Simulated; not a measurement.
The gradient vanishes at this geometry of [GaH2F2]− (point group C2v).

```xyz
5

Ga     0.0909     0.0909     0.0089
H      1.7453    -0.0713     0.0822
H     -0.0713     1.7453     0.0822
F     -1.7929     0.0280    -0.0867
F      0.0280    -1.7929    -0.0867
```
Charge -1, spin multiplicity 1.

Problem. Is this stationary point a minimum or a saddle point for PBE/def2-TZVPD, restricted? Give the evidence from the Hessian.

Solution. First-order saddle, 532i cm⁻¹. Harmonic wavenumbers (cm⁻¹): 532i, 275, 405, 498, 570, 665, 896, 1456, 1626. The lowest imaginary mode moves mainly H2, H3. Stepping along it and relaxing lowers the energy by 38.0 kcal/mol: the bonds are kept, in a shape that is tetrahedral (that point against this one: Ga–H 1.61 against 1.66 Å; sorted bond angles differing by up to 65°), and the point group is then C2v (minimum).
